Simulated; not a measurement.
Consider the redistribution: `C=N[SiH](C)F` + `CC([SiH3])CCl` → `C=N[SiH](F)CCl` + `CC(C)[SiH3]`.

Gas-phase electronic energies from the program, PBE0-D4/def2-TZVP geometries. CBS: MP2 limit from def2 TZ/QZ plus the TZ coupled-cluster correction, frozen cores. DFT in def2-TZVPP. B3LYP here is the variant with VWN-RPA as its local correlation; programs differ in this. Each species was taken in one conformer, which may not be the lowest.

(1) Is it downhill or uphill in electronic energy at CCSD(T)/CBS, and by how much? (An estimate is asked.)

(2) What do these levels give: PBE-D4, B3LYP-D4, ωB97X-V, r2SCAN, PBE0, B3LYP, HF/def2-TZVPP, HF/def2-QZVPP, MP2/def2-QZVPP, SCS-MP2/def2-QZVPP, HF/CBS(def2), MP2/CBS(def2)? (Best estimate.)

Largest T1 diagnostic among the species: 0.012.

Results:

(1) The program gave: Uphill: ΔE = +27.4 kJ/mol.

(2) The calculation gave: PBE-D4 27.5, B3LYP-D4 26.2, ωB97X-V 26.4, r2SCAN 29.0, PBE0 26.8, B3LYP 25.1, HF/def2-TZVPP 22.3, HF/def2-QZVPP 22.2, MP2/def2-QZVPP 29.5, SCS-MP2/def2-QZVPP 26.9, HF/CBS(def2) 22.2, MP2/CBS(def2) 29.7 kJ/mol.

In def2-TZVPP, CCSD(T) changes the Hartree–Fock value by +4.6 kJ/mol (the triples alone add +1.0 kJ/mol) and MP2 changes it by +7.0 kJ/mol.

Wall-clock times of runs on species here (11 to 14 atoms): PBE-D4/def2-TZVPP single point (4 runs), 2.1 to 3 s each; CCSD(T)/def2-TZVPP single point (4 runs), 1.7 to 11 min each. They ran on 4 threads of AMD EPYC 7B13 or Arm Neoverse V2. The hosts were shared with other jobs. The program was a development build.
